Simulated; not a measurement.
One change: `CC[CH2][Zn][CH3]` becomes `[CH3][Zn][CH2]F`.

PBE0-D4/def2-TZVP geometries, multiplicity 1. Each molecule was computed in one conformer, which needn't be the lowest.

Scalar relativity is left out up to krypton.

| property | `CC[CH2][Zn][CH3]` |
| --- | --- |
| HOMO energy (PBE0/def2-TZVPP) / eV | -6.75 |
| HOMO–LUMO gap (B3LYP/def2-TZVPP) / eV | 6.30 |
| size of the dipole moment (B3LYP/def2-TZVPP) / D | 0.25 |
| LUMO energy (B3LYP/def2-TZVPP) / eV | -0.24 |
| HOMO energy (ωB97M-V/def2-TZVPP) / eV | -8.93 |
| HOMO–LUMO gap (PBE0/def2-TZVPP) / eV | 6.78 |

(1) Give the same properties after the change, and the shifts. (Estimate.)

Answers

(1) Computed: 
| property | `[CH3][Zn][CH2]F` | shift |
| --- | --- | --- |
| HOMO energy (PBE0/def2-TZVPP) / eV | -7.09 | -0.34 |
| HOMO–LUMO gap (B3LYP/def2-TZVPP) / eV | 6.21 | -0.09 |
| size of the dipole moment (B3LYP/def2-TZVPP) / D | 1.87 | 1.62 |
| LUMO energy (B3LYP/def2-TZVPP) / eV | -0.68 | -0.44 |
| HOMO energy (ωB97M-V/def2-TZVPP) / eV | -9.32 | -0.39 |
| HOMO–LUMO gap (PBE0/def2-TZVPP) / eV | 6.71 | -0.07 |

With PBE0 the HOMO falls by 0.34 eV and the LUMO falls by 0.41 eV, so the gap narrows by about 0.07 eV. PBE moves the HOMO by -0.20 eV and ωB97M-V by -0.39 eV. Dipoles are sizes alone; their direction can turn.

Positive LUMOs are unbound, so they and the gaps depend on the basis.

B3LYP here is the variant with VWN-RPA as its local correlation; programs differ in this.

Wall-clock times of runs on species here (9 to 15 atoms): PBE0-D4/def2-TZVPP single point (2 runs), 1.7 to 4.7 s each on 2 to 4 threads, plus one NVIDIA H100 GPU for one of the runs; PBE0-D4/def2-TZVP vibrational analysis, 2.1 min on one NVIDIA H100 GPU, with 2 threads. They ran on AMD EPYC 7R13 or Intel Xeon 6975P-C. The hosts and some GPUs were shared, and the program was a development build.
